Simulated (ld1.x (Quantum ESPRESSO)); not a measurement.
Scattering properties, PAW potential for scandium (Sc)

- Element: Sc
- Generator: ld1.x (Quantum ESPRESSO) 7.5
- Type: PAW
- Functional: PBE
- Relativity: fully relativistic
- Frozen core: [Ar]
- Valence charge: 3
- Reference configuration: 3d1 4s0 4p0 (charge +2)
- Partial waves: 4s (bound, empty): rcut 1.95, rcutus 2.60 bohr; 4s channel at 2.45 Ry: rcut 1.95, rcutus 2.60 bohr; 4p (bound, empty): rcut 3.20, rcutus 3.85 bohr; 4p channel at 0.85 Ry: rcut 3.20, rcutus 3.85 bohr; 3d (bound): rcut 2.00, rcutus 2.50 bohr; 3d channel at 3.05 Ry: rcut 2.00, rcutus 2.50 bohr
- Local potential: all-electron potential smoothed inside 2.30 bohr (lloc = -2)
- Core correction: a·sin(br)/r model core, default radius (ld1.x builds one for every PAW set, though the input has nlcc=.false.)
- Augmentation charge: PSQ, inside the norm-conserving radii

Open shells are filled in proportion to 2j + 1 (rel_dist='average').

The phase is arctan(r·u′/u) with u = r·R(r), unwrapped; energies in Ry, scanned from -3 to 5 Ry. A pole is an energy at which the radial function vanishes at the test radius. The pseudo phase is shifted by a multiple of π to meet the all-electron one at the reference energy, and phase errors are pseudo minus all-electron; the curves can meet again beyond the range given. Levels narrower than the energy grid can be missing from the lists of poles.

Problem. For each channel, where are the poles, and over which energies does the pseudopotential scatter like the atom?

Solution.

```csv
channel,radius (bohr),reference energy (Ry),"poles, all-electron","poles, pseudo",unbroken range about the reference energy with phases within 0.05 rad,phase error 1 Ry above the reference energy (rad)
s,4.21,-1.17,"-0.86, 2.06","-0.86, 2.05, 4.43",below 3.7,-0.002
p1/2,4.21,-0.87,"-0.38, 2.59","-0.38, 2.26, 4.20",below 2.4,-0.002
p3/2,4.21,-0.86,"-0.37, 2.61","-0.37, 2.27, 4.20",below 2.4,-0.002
d3/2,4.21,-1.32,"-1.29, 0.53, 3.45","-1.29, 0.70, 3.47",below -0.7,+0.437
d5/2,4.21,-1.32,"-1.29, 0.53, 3.46","-1.29, 0.70, 3.47",below -0.7,+0.435
```

The ghost test of this file was not conclusive.

Phases in the d5/2 channel:

```tsv
E (Ry)	all-electron	pseudo
-3.00	1.411	1.411
-2.76	1.402	1.402
-2.52	1.390	1.391
-2.28	1.375	1.376
-2.04	1.356	1.357
-1.80	1.327	1.329
-1.56	1.271	1.274
-1.32	-1.171	-1.171
-1.08	-1.848	-1.840
-0.84	-1.977	-1.955
-0.60	-2.241	-2.161
-0.36	-3.185	-2.799
-0.12	-4.240	-4.003
0.12	-4.535	-4.439
0.36	-4.657	-4.598
0.60	-4.732	-4.685
0.84	-4.794	-4.748
1.08	-4.861	-4.809
1.32	-4.958	-4.885
1.56	-5.166	-5.022
1.80	-5.981	-5.473
2.04	-7.264	-7.046
2.28	-7.583	-7.552
2.52	-7.699	-7.692
2.76	-7.760	-7.759
3.00	-7.800	-7.800
3.24	-7.831	-7.830
3.48	-7.856	-7.855
3.72	-7.880	-7.877
3.96	-7.905	-7.898
4.20	-7.933	-7.920
4.44	-7.968	-7.945
4.68	-8.019	-7.976
4.92	-8.113	-8.018
```

Timing: the run behind this took 1.4 s (wall time) on one thread (processor not recorded).
